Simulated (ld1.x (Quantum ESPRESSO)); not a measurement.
**U PAW: all-electron and pseudo phase curves**

```
Element                 : uranium
Generator               : ld1.x (Quantum ESPRESSO) 7.5
Type                    : PAW
Functional              : PBEsol
Relativity              : non-relativistic
Frozen core             : [Xe] 4f14 5d10
Valence charge          : 14
Reference configuration : 5f3 6s2 6p6 6d1 7s2 7p0
Partial waves           : 6s (bound): rcut 2.15, rcutus 2.45 bohr; 7s (bound): rcut 2.15, rcutus 2.45 bohr; 6p (bound): rcut 3.00, rcutus 3.60 bohr; 7p (bound, empty): rcut 3.00, rcutus 3.60 bohr; 6d (bound): rcut 2.80, rcutus 3.75 bohr; 6d channel at 0.7 Ry: rcut 2.80, rcutus 3.75 bohr; 5f (bound): rcut 1.50, rcutus 1.65 bohr; 5f channel at -0.1 Ry: rcut 1.50, rcutus 1.65 bohr
Local potential         : all-electron potential smoothed inside 2.85 bohr (lloc = -1)
Core correction         : Bessel-smoothed model core, default radius (core density twice the valence density)
Augmentation charge     : BESSEL, radius 1.50 bohr
```

The phase is arctan(r·u′/u) with u = r·R(r), unwrapped; energies in Ry, scanned from -5 to 5 Ry. A pole is an energy at which the radial function vanishes at the test radius. The pseudo phase is shifted by a multiple of π to meet the all-electron one at the reference energy, and phase errors are pseudo minus all-electron; the curves can meet again beyond the range given. Levels narrower than the energy grid can be missing from the lists of poles.

| channel | radius (bohr) | reference energy (Ry) | poles, all-electron | poles, pseudo | unbroken range about the reference energy with phases within 0.05 rad | phase error 1 Ry above the reference energy (rad) |
| --- | --- | --- | --- | --- | --- | --- |
| s | 4.04 | -0.25 | -2.63, 0.90 | -2.63, 0.77, 2.67 | below 1.0 | -0.029 |
| p | 4.04 | -0.10 | -1.61, 1.54 | -1.63, 1.34 | -1.5 to 2.0 | -0.035 |
| d | 4.04 | -0.28 | -0.03, 2.91 | -0.86, -0.04, 2.52 | -0.4 to 1.1 | -0.000 |
| f | 4.04 | -0.72 | -0.71, 1.79 | -0.71, 1.80 | below 3.0 | +0.000 |

The ghost test of this file was not conclusive. Its overlap operator is not positive definite in a basis up to 400 Ry (lowest eigenvalue s -0.27, p -0.33, d -0.81), so the file is unfit for use: the generalised eigenproblem breaks down once the basis is large enough, and its test numbers describe a broken file.

Phases in the s channel:

| E (Ry) | all-electron | pseudo |
| --- | --- | --- |
| -5.00 | 1.453 | 1.453 |
| -4.74 | 1.449 | 1.449 |
| -4.48 | 1.445 | 1.445 |
| -4.22 | 1.440 | 1.440 |
| -3.96 | 1.435 | 1.435 |
| -3.70 | 1.429 | 1.429 |
| -3.44 | 1.422 | 1.422 |
| -3.18 | 1.413 | 1.413 |
| -2.92 | 1.399 | 1.399 |
| -2.66 | 1.006 | 1.005 |
| -2.40 | -1.740 | -1.740 |
| -2.14 | -1.760 | -1.761 |
| -1.88 | -1.780 | -1.781 |
| -1.62 | -1.805 | -1.806 |
| -1.36 | -1.839 | -1.840 |
| -1.10 | -1.891 | -1.892 |
| -0.84 | -1.980 | -1.982 |
| -0.58 | -2.173 | -2.175 |
| -0.32 | -2.784 | -2.785 |
| -0.06 | -3.979 | -3.983 |
| 0.20 | -4.428 | -4.438 |
| 0.46 | -4.588 | -4.604 |
| 0.72 | -4.671 | -4.699 |
| 0.98 | -4.727 | -4.778 |
| 1.24 | -4.773 | -4.888 |
| 1.50 | -4.816 | -5.262 |
| 1.76 | -4.866 | -7.350 |
| 2.02 | -4.935 | -7.697 |
| 2.28 | -5.052 | -7.788 |
| 2.54 | -5.330 | -7.836 |
| 2.80 | -6.271 | -7.869 |
| 3.06 | -7.253 | -7.896 |
| 3.32 | -7.543 | -7.921 |
| 3.58 | -7.659 | -7.946 |
| 3.84 | -7.723 | -7.974 |
| 4.10 | -7.764 | -8.008 |
| 4.36 | -7.793 | -8.054 |
| 4.62 | -7.816 | -8.120 |
| 4.88 | -7.836 | -8.232 |

The run behind this took 1.3 s (wall time) on one thread (processor not recorded).
